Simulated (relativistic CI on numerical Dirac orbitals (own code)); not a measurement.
**Th51+: sensitivity of the levels to the model**

Base calculation: Dirac-Coulomb-Breit CI, orbitals from a KLI potential per configuration, a model potential for QED, unscaled Slater integrals.

CI space (outside the closed core [Ar] 3d10): 4s2.4p6.4d3, 4s2.4p6.4d2.4f, 4s2.4p5.4d4, 4s.4p6.4d4, 4s.4p6.4d3.4f, 4s2.4p6.4d2.5s, 4s2.4p6.4d.4f.5s, 4s2.4p6.4d2.5p, 4s2.4p6.4d2.5d, 4s2.4p5.4d3.5s, 4s2.4p6.4d.4f2, 4s2.4p6.4f3, 4s.4p6.4d.4f3, 4s2.4p6.4f2.5s, 4s2.4p6.4f2.5p, 4s2.4p6.4d.5s2, 4s2.4p6.4f.5s2, 4s.4p6.4d.4f.5s2, 4s2.4p6.5s2.5p. Double excitations out of closed p, d and f shells are left out; levels of such configurations are missing from the list, as are those of other unlisted configurations, and high levels can miss mixing partners. These lack a partner that the ground configuration has and come out too high: 4s2.4p6.4d2.5d, 4s2.4p5.4d3.5s.

The lowest level and the first level of each name with at least 55 % of one term (blank where a level has no safe partner in the second run):

| Level | Base (cm⁻¹) | Shift (cm⁻¹) |
| --- | --- | --- |
| 4s2.4p6.4d3 2D_3/2 | 0 | 0 |
| 4s2.4p6.4d3 4F_5/2 | 385754 | -956 |
| 4s2.4p6.4d3 4P_1/2 | 432795 | -944 |
| 4s2.4p6.4d3 4F_7/2 | 809353 | -1904 |
| 4s2.4p6.4d3 2P_1/2 | 861452 | -1901 |
| 4s2.4p6.4d3 2H_11/2 | 876654 | -1913 |
| 4s2.4p6.4d3 2F_7/2 | 909509 | -1894 |
| 4s2.4p6.4d2.4f 4I°_9/2 | 2474843 | +80 |

At this charge energies of transitions that change n are usually good to better than 1 %, and those within a shell (Δn = 0) to a few per cent.

One thing was changed in a second run, which moved the levels as shown. Which?
A. configuration mixing switched off
B. Breit term removed
C. one mean potential for all configurations
D. QED terms removed

D. QED terms removed. QED shifts follow the density of s (and p1/2) electrons at the nucleus, so configurations move by their count of such electrons; where none moves, the smaller shifts of p3/2 electrons and of j = l + 1/2 against j = l − 1/2 set the pattern.

LS names give the leading component of a level, which can be under half, so a name can repeat, a term be missing and a line seem to break the LS rules.

Timing: of two timed runs behind this, the shorter needed 2.2 s of wall time and the longer 2.5 s, on one thread of AMD EPYC 7R43 (Zen 3). The hosts were shared, so the times are rough.
